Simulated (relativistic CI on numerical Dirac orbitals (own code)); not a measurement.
## Line list: Forbidden lines, Cm27+

Method of calculation: Dirac-Coulomb-Breit CI, separate exchange-only KLI orbitals for each configuration, a model potential for QED, unscaled Slater integrals (own radial code, finite nucleus).

Configurations in the expansion (outside the closed core [Kr] 4d10): 4f¹⁴5s²5p⁶5d, 4f¹⁴5s²5p⁶5f, 4f¹⁴5s²5p⁵5d², 4f¹⁴5s²5p⁶6s, 4f¹⁴5s²5p⁶5g, 4f¹⁴5s5p⁶5d², 4f¹⁴5s²5p⁵5d5f, 4f¹⁴5s²5p⁶6p, 4f¹⁴5s²5p⁵5d5g, 4f¹⁴5s5p⁶5d5f, 4f¹⁴5s²5p⁶6d, 4f¹⁴5s²5p⁵5d6s, 4f¹⁴5s5p⁶5d5g, 4f¹⁴5s²5p⁶6f, 4f¹⁴5s²5p⁶7s, 4f¹⁴5s²5p⁵5d6p, 4f¹⁴5s²5p⁶7p, 4f¹⁴5s²5p⁶6g, 4f¹³5s²5p⁶5d², 4f¹⁴5p⁶5d³, 4f¹⁴5p⁵5d⁴, 4f¹⁴5p⁵5d³5f, 4f¹⁴5p⁶5d5f², 4f¹⁴5p⁶5f³, 4f¹⁴5p⁵5d²5f², 4f¹⁴5p⁶5f²6s, 4f¹⁴5p⁶5f²5g, 4f¹⁴5p⁵5d5f³, 4f¹⁴5s5p⁶5f², 4f¹⁴5s5p⁵5f³. Double excitations out of closed p, d and f shells are left out; levels of such configurations are missing from the list, as are those of other unlisted configurations, and high levels can miss mixing partners. These lack a partner that the ground configuration has and come out too high: 4f¹⁴5s²5p⁵5d5g, 4f¹⁴5s²5p⁵5d6s, 4f¹⁴5s²5p⁵5d6p, 4f¹³5s²5p⁶5d², 4f¹⁴5s²5p⁶6p.

| λ vac (Å) | Lower | Upper | Type | A (s⁻¹) | E lower (eV) | E upper (eV) |
| --- | --- | --- | --- | --- | --- | --- |
| 69.954 | 4f¹⁴5s²5p⁵5d² ⁴D°5/2 [8] | 4f¹⁴5s²5p⁵5d6s ⁴F°9/2 [130] | E2 | 8.65e+06 | 123.785 | 301.021 |
| 70.791 | 4f¹⁴5s²5p⁵5d² ⁴G°9/2 [9] | 4f¹⁴5s²5p⁵5d6s ⁴F°9/2 [130] | E2 | 1.51e+07 | 125.879 | 301.021 |
| 70.901 | 4f¹⁴5s²5p⁵5d² ⁴D°7/2 [10] | 4f¹⁴5s²5p⁵5d6s ⁴F°9/2 [130] | E2 | 1.50e+07 | 126.152 | 301.021 |
| 71.315 | 4f¹⁴5s²5p⁶5d ²D3/2 [1] | 4f¹⁴5s²5p⁶6s ²S1/2 [34] | E2 | 5.02e+07 | 0.000 | 173.853 |
| 71.586 | 4f¹⁴5s²5p⁵5d² ⁴P°5/2 [12] | 4f¹⁴5s²5p⁵5d6s ⁴F°9/2 [130] | E2 | 4.77e+06 | 127.826 | 301.021 |
| 71.905 | 4f¹⁴5s²5p⁵5d² ²H°11/2 [13] | 4f¹⁴5s²5p⁵5d6s ⁴F°9/2 [130] | E2 | 1.68e+07 | 128.593 | 301.021 |
| 77.333 | 4f¹⁴5s²5p⁵5d² ²H°11/2 [13] | 4f¹⁴5s²5p⁵5d6s ⁴F°7/2 [101] | E2 | 2.70e+07 | 128.593 | 288.919 |
| 77.510 | 4f¹⁴5s²5p⁵5d² ⁴G°11/2 [21] | 4f¹⁴5s²5p⁵5d6s ⁴F°9/2 [130] | E2 | 2.16e+07 | 141.063 | 301.021 |
| 78.081 | 4f¹⁴5s²5p⁶5d ²D5/2 [2] | 4f¹⁴5s²5p⁶6s ²S1/2 [34] | E2 | 5.69e+07 | 15.065 | 173.853 |
| 78.640 | 4f¹⁴5s²5p⁵5d² ²F°7/2 [24] | 4f¹⁴5s²5p⁵5d6s ⁴F°9/2 [130] | E2 | 3.19e+06 | 143.361 | 301.021 |
| 79.132 | 4f¹⁴5s²5p⁵5d² ²G°9/2 [25] | 4f¹⁴5s²5p⁵5d6s ⁴F°9/2 [130] | E2 | 3.74e+06 | 144.341 | 301.021 |
| 80.839 | 4f¹⁴5s²5p⁵5d² ²H°11/2 [13] | 4f¹⁴5s²5p⁵5d5f ⁴I15/2 [84] | M2 | 1.57e+03 | 128.593 | 281.965 |
| 87.993 | 4f¹⁴5s²5p⁵5d² ⁴G°11/2 [21] | 4f¹⁴5s²5p⁵5d5f ⁴I15/2 [84] | M2 | 9.63e+03 | 141.063 | 281.965 |
| 92.522 | 4f¹⁴5s²5p⁶5d ²D3/2 [1] | 4f¹⁴5s²5p⁵5d² ²G°9/2 [19] | E3 | 8.71e+01 | 0.000 | 134.005 |
| 95.906 | 4f¹⁴5s²5p⁶5d ²D5/2 [2] | 4f¹⁴5s²5p⁵5d² ²G°9/2 [25] | M2 | 3.80e+03 | 15.065 | 144.341 |
| 104.24 | 4f¹⁴5s²5p⁶5d ²D5/2 [2] | 4f¹⁴5s²5p⁵5d² ²G°9/2 [19] | M2 | 9.71e+01 | 15.065 | 134.005 |
| 133.94 | 4f¹⁴5s²5p⁵5d5f ⁴I15/2 [84] | 4f¹⁴5s²5p⁵5d5f ²I13/2 [209] | M1 | 3.53e+06 | 281.965 | 374.530 |
| 136.66 | 4f¹⁴5s²5p⁵5d² ⁴G°11/2 [21] | 4f¹⁴5s²5p⁵5d² ²G°9/2 [48] | E2 | 2.93e+05 | 141.063 | 231.785 |
| 136.66 | 4f¹⁴5s²5p⁵5d² ⁴G°11/2 [21] | 4f¹⁴5s²5p⁵5d² ²G°9/2 [48] | M1 | 3.59e+06 | 141.063 | 231.785 |
| 139.92 | 4f¹⁴5s²5p⁵5d² ²H°11/2 [13] | 4f¹⁴5s²5p⁵5d² ²H°9/2 [42] | E2 | 2.72e+05 | 128.593 | 217.205 |
| 139.92 | 4f¹⁴5s²5p⁵5d² ²H°11/2 [13] | 4f¹⁴5s²5p⁵5d² ²H°9/2 [42] | M1 | 3.46e+06 | 128.593 | 217.205 |
| 141.13 | 4f¹⁴5s²5p⁵5d² ²G°7/2 [14] | 4f¹⁴5s²5p⁵5d² ²H°9/2 [42] | E2 | 1.43e+05 | 129.352 | 217.205 |
| 141.13 | 4f¹⁴5s²5p⁵5d² ²G°7/2 [14] | 4f¹⁴5s²5p⁵5d² ²H°9/2 [42] | M1 | 2.40e+05 | 129.352 | 217.205 |
| 141.79 | 4f¹⁴5s²5p⁵5d² ²G°9/2 [25] | 4f¹⁴5s²5p⁵5d² ²G°9/2 [48] | E2 | 3.65e+05 | 144.341 | 231.785 |
| 141.79 | 4f¹⁴5s²5p⁵5d² ²G°9/2 [25] | 4f¹⁴5s²5p⁵5d² ²G°9/2 [48] | M1 | 1.71e+06 | 144.341 | 231.785 |
| 145.81 | 4f¹⁴5s²5p⁵5d² ²F°7/2 [16] | 4f¹⁴5s²5p⁵5d² ²H°9/2 [42] | E2 | 1.53e+05 | 132.176 | 217.205 |
| 145.81 | 4f¹⁴5s²5p⁵5d² ²F°7/2 [16] | 4f¹⁴5s²5p⁵5d² ²H°9/2 [42] | M1 | 2.96e+05 | 132.176 | 217.205 |
| 149.02 | 4f¹⁴5s²5p⁵5d² ²G°9/2 [19] | 4f¹⁴5s²5p⁵5d² ²H°9/2 [42] | E2 | 2.61e+05 | 134.005 | 217.205 |
| 149.02 | 4f¹⁴5s²5p⁵5d² ²G°9/2 [19] | 4f¹⁴5s²5p⁵5d² ²H°9/2 [42] | M1 | 1.53e+06 | 134.005 | 217.205 |
| 153.58 | 4f¹⁴5s²5p⁵5d² ²F°7/2 [28] | 4f¹⁴5s²5p⁵5d² ²G°9/2 [48] | E2 | 1.63e+05 | 151.057 | 231.785 |
| 153.58 | 4f¹⁴5s²5p⁵5d² ²F°7/2 [28] | 4f¹⁴5s²5p⁵5d² ²G°9/2 [48] | M1 | 3.58e+05 | 151.057 | 231.785 |
| 621.66 | 4f¹⁴5s²5p⁵5d² ²G°7/2 [6] | 4f¹⁴5s²5p⁵5d² ²G°9/2 [19] | M1 | 1.70e+03 | 114.061 | 134.005 |
| 671.56 | 4f¹⁴5s²5p⁵5d² ⁴G°9/2 [9] | 4f¹⁴5s²5p⁵5d² ²G°9/2 [25] | M1 | 7.25e+03 | 125.879 | 144.341 |
| 681.61 | 4f¹⁴5s²5p⁵5d² ⁴D°7/2 [10] | 4f¹⁴5s²5p⁵5d² ²G°9/2 [25] | M1 | 1.40e+04 | 126.152 | 144.341 |
| 787.28 | 4f¹⁴5s²5p⁵5d² ²H°11/2 [13] | 4f¹⁴5s²5p⁵5d² ²G°9/2 [25] | M1 | 1.63e+03 | 128.593 | 144.341 |
| 816.54 | 4f¹⁴5s²5p⁵5d² ⁴G°9/2 [9] | 4f¹⁴5s²5p⁵5d² ⁴G°11/2 [21] | M1 | 2.16e+04 | 125.879 | 141.063 |
| 823.02 | 4f¹⁴5s²5p⁶5d ²D3/2 [1] | 4f¹⁴5s²5p⁶5d ²D5/2 [2] | M1 | 1.93e+04 | 0.000 | 15.065 |
| 827.16 | 4f¹⁴5s²5p⁵5d² ²G°7/2 [14] | 4f¹⁴5s²5p⁵5d² ²G°9/2 [25] | M1 | 1.41e+04 | 129.352 | 144.341 |
| 994.23 | 4f¹⁴5s²5p⁵5d² ²H°11/2 [13] | 4f¹⁴5s²5p⁵5d² ⁴G°11/2 [21] | M1 | 7.58e+03 | 128.593 | 141.063 |
| 1049.1 | 4f¹⁴5s²5p⁵5d² ²G°7/2 [6] | 4f¹⁴5s²5p⁵5d² ⁴G°9/2 [9] | M1 | 1.71e+04 | 114.061 | 125.879 |
| 1199.5 | 4f¹⁴5s²5p⁵5d² ²G°9/2 [19] | 4f¹⁴5s²5p⁵5d² ²G°9/2 [25] | M1 | 3.40e+03 | 134.005 | 144.341 |
| 1414.9 | 4f¹⁴5s²5p⁵5d5f ⁴I13/2 [66] | 4f¹⁴5s²5p⁵5d5f ⁴I15/2 [84] | M1 | 7.56e+03 | 273.202 | 281.965 |
| 1525.8 | 4f¹⁴5s²5p⁵5d² ⁴G°9/2 [9] | 4f¹⁴5s²5p⁵5d² ²G°9/2 [19] | M1 | 1.09e+02 | 125.879 | 134.005 |
| 1578.7 | 4f¹⁴5s²5p⁵5d² ⁴D°7/2 [10] | 4f¹⁴5s²5p⁵5d² ²G°9/2 [19] | M1 | 6.88e+02 | 126.152 | 134.005 |
| 4568.7 | 4f¹⁴5s²5p⁵5d² ⁴G°9/2 [9] | 4f¹⁴5s²5p⁵5d² ²H°11/2 [13] | M1 | 9.28e+01 | 125.879 | 128.593 |

Terms are leading LS components. Brackets give the number of a level in order of energy, since labels repeat. The list gives strong lines, with weight on those to low levels, among the lowest 400 of 7616 levels, so that lines to higher ones, which can be the strongest, are missing. Levels whose partners in the same complex of configurations lie outside the list can be far off, and so can their lines. Rates are taken at the computed energies, electric ones in the length gauge.

At this charge energies of transitions that change n are usually good to better than 1 %, and those within a shell (Δn = 0) to a few per cent.

LS names give the leading component of a level, which can be under half, so a name can repeat, a term be missing and a line seem to break the LS rules.

Cost: the run behind this took 9.9 s of wall time on one thread of Intel Xeon 6975P-C (Granite Rapids). The host was shared with other jobs, which can slow a run.
